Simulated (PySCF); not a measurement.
Ionisation energy of Ac⁴⁷⁺ by level of theory

Ac⁴⁷⁺ [Kr] 4d6 [4d3/2^4 4d5/2^2, M_J = 4] → Ac⁴⁸⁺ [Kr] 4d5 [4d3/2^4 4d5/2^1, M_J = 5/2], as a difference of total energies. Calculation: PySCF 2.14, in an even-tempered Gaussian basis (16 s from 6.6 bohr⁻², ratio 2.8; 14 p from 8.5 bohr⁻², ratio 2.8; 9 d from 8.5 bohr⁻², ratio 2.8; 3 f from 35 bohr⁻², ratio 3); the two-component X2C-1e Hamiltonian. Correlated levels: [Ar] 3d10 frozen; the 90 highest virtual spinors dropped. "Screened" scales the spin-orbit matrix elements by Boettger's factors to mimic the two-electron term; Breit and QED terms are absent.

| method | ionisation energy (eV) |
| --- | --- |
| GHF (spin-free) | 2582.9 |
| GMP2 (spin-free) | 2583.3 |
| GHF (screened spin-orbit) | 2572.2 |
| GMP2 (screened spin-orbit) | 2571.8 |

Breit and QED terms and the two-electron picture change are absent.

The spin-free rows relax to the high-spin LS determinant and lack the spin-orbit shift.

The labels give the starting determinants; with spin-orbit coupling the two ends relaxed to ⟨J²⟩ = 20.00, ⟨L²⟩ = 13.45, ⟨S²⟩ = 2.90 and ⟨J²⟩ = 8.75, ⟨L²⟩ = 6.91, ⟨S²⟩ = 2.80.

For comparison: 2572 ± 4 eV (theoretical estimate listed by NIST; NIST Atomic Spectra Database, ionization energies).
